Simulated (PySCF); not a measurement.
Delta-SCF ions had no search for a lower state. Excitations are Tamm–Dancoff values on a coarser integration grid. The basis has no diffuse functions, so Rydberg states are missing or too high.

Z-matrix (Å, degrees):
```
C
H 1 1.1029
H 1 1.1029 2 107.07
N 1 1.4533 2 114.50 3 -118.22
H 4 1.0138 1 110.71 2 64.02
H 4 1.0153 5 108.09 1 119.71
N 1 1.4533 2 106.83 3 123.11
H 7 1.0138 1 110.71 2 -54.34
H 7 1.0153 8 108.09 1 119.71
```
Charge 0, multiplicity 1.

**Question.** What is the computed dipole moment, S1 oscillator strength, HOMO–LUMO gap, S1–T1 gap (TDA) and vertical ionisation energy (Delta-SCF) (PySCF with PBE-D3(BJ)/def2-TZVP // r2SCAN-D4/def2-TZVP)?

**Answer.** 
| Property | Value |
|---|---|
| dipole moment | 1.38 D |
| S1 oscillator strength | 0.052 |
| HOMO–LUMO gap | 5.62 eV |
| S1–T1 gap (TDA) | 0.28 eV |
| vertical ionisation energy (Delta-SCF) | 8.78 eV |
